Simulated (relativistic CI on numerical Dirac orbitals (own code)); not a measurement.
## Hyperfine structure of Th18+, mass number 229

Calculated at this level of theory: Dirac-Coulomb-Breit CI, separate exchange-only KLI orbitals for each configuration, QED by a radiative potential, unscaled Slater integrals (own radial code, finite nucleus).

Configuration list (outside the closed core [Kr] 4d10 4f14): 5s²5p⁶5d⁴, 5s²5p⁶5d³5f, 5s²5p⁵5d⁵, 5s²5p⁶5d³6s, 5s²5p⁶5d³5g, 5s5p⁶5d⁵, 5s²5p⁶5d³6p, 5s²5p⁶5d²5f6s, 5s²5p⁶5d²6s6p, 5s²5p⁶5d³6d, 5s5p⁶5d⁴5f, 5s²5p⁶5d²6s², 5s²5p⁶5d5f6s², 5s²5p⁶5d5g6s², 5s²5p⁶5d6s²6p, 5p⁶5d⁶, 5p⁵5d⁷. Double excitations out of closed p, d and f shells are left out; levels of such configurations are missing from the list, as are those of other unlisted configurations, and high levels can miss mixing partners.

Nuclear spin I = 5/2, μ = 0.46 μN, Q = 3.11 b (tables of Stone and Pyykkö). The electronic factors are computed for point nuclear moments, without core polarisation or the Bohr-Weisskopf and QED corrections.

| Level | E (cm⁻¹) | A (MHz) | B (MHz) |
| --- | --- | --- | --- |
| 5s²5p⁶5d⁴ ⁵D1 | 51447.6 | -145.7 | 6160 |
| 5s²5p⁶5d⁴ ⁵D2 | 73465.5 | 637.4 | 14400 |
| 5s²5p⁶5d⁴ ³H5 | 137638.5 | 1043 | 15700 |
| 5s²5p⁶5d⁴ ³H6 | 144161.5 | 1105 | 18900 |
| 5s²5p⁶5d⁴ ³G4 | 151322.4 | 1202 | -5480 |

Levels with J = 0, under 50 % of one LS term, or S terms without an open s electron are left out. Small factors come from cancelling terms and can be off by tens of per cent or more.

At this charge energies of transitions that change n are usually good to better than 1 %, and those within a shell (Δn = 0) to a few per cent. Terms inside the open d or f shell come out 10 to 20 % too wide with unscaled integrals.

Task: Give the hyperfine levels of 5s²5p⁶5d⁴ ⁵D2 relative to its centre of gravity.

Result: With K = F(F + 1) − I(I + 1) − J(J + 1), E = AK/2 + B[¾K(K + 1) − I(I + 1)J(J + 1)]/[2I(2I − 1)J(2J − 1)]: F = 1/2: 5607, F = 3/2: 90.24, F = 5/2: -5508, F = 7/2: -5795, F = 9/2: 6783 MHz.

LS names give the leading component of a level, which can be under half, so a name can repeat, a term be missing and a line seem to break the LS rules.

Time and hardware: the calculation behind this took 3.8 s of wall time on one thread of Arm Neoverse N1. The host was shared with other jobs, which can slow a run.
